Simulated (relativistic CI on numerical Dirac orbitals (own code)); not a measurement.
Sensitivity of the levels of Fm7+ to α and to the nuclear radius

Calculated at this level of theory: Dirac-Coulomb-Breit CI, orbitals from a KLI potential per configuration, derivatives by finite differences, unscaled Slater integrals, QED left out (own radial code, finite nucleus).

CI space (outside the closed core [Rn]): 5f7.

With x = (α/α₀)² − 1 an excitation energy changes as ω = ω₀ + qx; K = 2q/ω₀ is the relative enhancement. Terms are leading LS components, so labels can repeat. The field-shift factor is F = δν/δ⟨r²⟩ for the transition from the lowest level.

Lowest level 5f7 8S°_7/2.

```tsv
Level	ω₀ (cm⁻¹)	q (cm⁻¹)	K	F (GHz/fm²)
5f7 4D°_7/2	26899.5	-18310	-1.36	-1.18
5f7 6P°_5/2	33813.9	-6728	-0.398	3.19
5f7 6I°_7/2	35312.1	-5770	-0.327	3.69
5f7 6I°_9/2	37238.8	-8987	-0.483	3.04
5f7 6P°_3/2	37970.0	-1712	-0.0902	5.25
5f7 6I°_17/2	40030.1	-4720	-0.236	4.64
5f7 6I°_11/2	41219.0	-2550	-0.124	5.47
5f7 6I°_13/2	42842.9	-732.7	-0.0342	6.21
5f7 6I°_15/2	43507.6	1439	0.0662	6.92
5f7 6D°_9/2	43934.6	-1748	-0.0796	6.06
5f7 6D°_7/2	47637.1	-3898	-0.164	6.02
5f7 4G°_5/2	51047.4	-6943	-0.272	5.7
5f7 6I°_7/2	51303.8	1079	0.0421	8.03
```

At this charge configurations can still be misplaced by up to about 7 % of their energy. Terms inside the open d or f shell come out 10 to 20 % too wide with unscaled integrals. Levels and lines within the n = 5 or 6 shells can be off by up to 10 % or somewhat more, and those that change n by about 2 %, since core polarisation is missing.
